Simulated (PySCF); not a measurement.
## What settings do to a single point of [Au(CN)2]−

The sound run of [Au(CN)2]− (singlet) uses PySCF 2.14.0, RKS B3LYP, Au def2-SVP with ECP60, C def2-SVP, N def2-SVP; non-relativistic Hamiltonian with scalar-relativistic core potentials where named; density fitting; no spin-orbit coupling, grid (50, 194), threshold 1e-8 Eh and 55 cycles, at the relaxed geometry:

```xyz
5

Au    0.0000    0.0000    0.0000
C     0.0000    0.0000    2.0197
N     0.0000    0.0000    3.1877
C     0.0000    0.0000   -2.0197
N     0.0000    0.0000   -3.1877
```

There Au1 has a Mulliken charge of -0.19 e and the dipole about the centre of mass is 0.00 D. Each run below changes one thing and starts from free metal ions and neutral atoms unless it says otherwise; with 55 cycles, smearing, a level shift and second-order steps follow where DIIS fails, and their cycles count. Energy shifts count from the sound run.

```tsv
change	outcome	cycles	energy shift (eV)	largest force component (eV/Å)	charge on Au1 (e)	dipole about the centre of mass (D)
threshold 1e-06	converged	9	0.0000	0.00	-0.19	0.00
```

Problem. One further run converged with energy shift (eV) -0.0166, largest force component (eV/Å) 0.16, charge on Au1 (e) -0.19, dipole about the centre of mass (D) 0.00. Which change was it?
A. start from the bare core Hamiltonian, limit 93 cycles
B. grid (30, 86)
C. charge changed by +1, spin kept, limit 82 cycles

Solution. B.

Problem. And the other changes listed?

Solution. 
| change | outcome | cycles | energy shift (eV) | largest force component (eV/Å) | charge on Au1 (e) | dipole about the centre of mass (D) |
| --- | --- | --- | --- | --- | --- | --- |
| start from the bare core Hamiltonian, limit 93 cycles | converged | 15 | 0.0000 | 0.00 | -0.19 | 0.00 |
| charge changed by +1, spin kept, limit 82 cycles | refused | – | – | – | – | – |

Forces carry noise of the integration grid, about 0.01 to 0.03 eV/Å.

Timing: 4 of the runs behind this (PySCF; inputs of 5 atoms) took 3.4 to 12 s of wall time each, on 2 threads of Intel Xeon Platinum 8375C (Ice Lake). The hosts were shared with other jobs.
